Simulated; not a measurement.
The gradient vanishes at this geometry of SiHF (point group Cs).

```xyz
3

Si     0.0028    -0.0335     0.5714
H     -0.8125    -1.0136    -0.2328
F      0.8097     1.0471    -0.3387
```
Charge 0, spin multiplicity 3.

Task: Is this stationary point a minimum or a saddle point for PBE/def2-TZVP, unrestricted? Give the evidence from the Hessian.

Result: Minimum. Modes (cm⁻¹): 634, 830, 2044. At this level the state lies 1.49 eV above the end found at multiplicity 1. At this point <S²> = 2.00.
